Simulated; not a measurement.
## Relaxing a trial structure of CMgNSi

The starting geometry of this gas-phase doublet was optimised with GFN2-xTB.

```csv
atom,x (Å),y (Å),z (Å)
C,0.4757,-0.2419,-0.4462
Mg,-1.1768,0.5265,1.6068
N,0.0208,0.8060,-0.1129
Si,-0.1575,-1.5789,0.7945
```

Question: Predict what becomes of its bonds when it is optimised with B3LYP-D3(BJ)/def2-SVP.

Answer: A bond breaks, giving a structure given below by its coordinates. Contacts that open: Mg2–N3 (2.11 → 3.78 Å).

The energy falls by 0.84 eV over 12 steps:

| step | E − E(last) (eV) |
| --- | --- |
| 1 | 0.844 |
| 2 | 0.642 |
| 3 | 0.527 |
| 5 | 0.376 |
| 6 | 0.202 |
| 7 | 0.121 |
| 8 | 0.059 |
| 10 | 0.000 |
| 11 | 0.000 |
| 12 | 0.000 |

Final geometry (Å):

```yaml
atoms:
  - { symbol: C, position_ang: [0.2714, -0.0318, -0.2243] }
  - { symbol: Mg, position_ang: [-1.5257, 0.2277, 2.1693] }
  - { symbol: N, position_ang: [0.5811, 0.8743, -0.9011] }
  - { symbol: Si, position_ang: [-0.1646, -1.5584, 0.7983] }
```

The end wasn't checked by frequencies. Open shells are spin-unrestricted. Run with an electronic-structure code, 2.1 min on 1 thread of Intel(R) Xeon(R) Processor @ 2.50GHz (Skylake/Cascade Lake), with other jobs on the host.
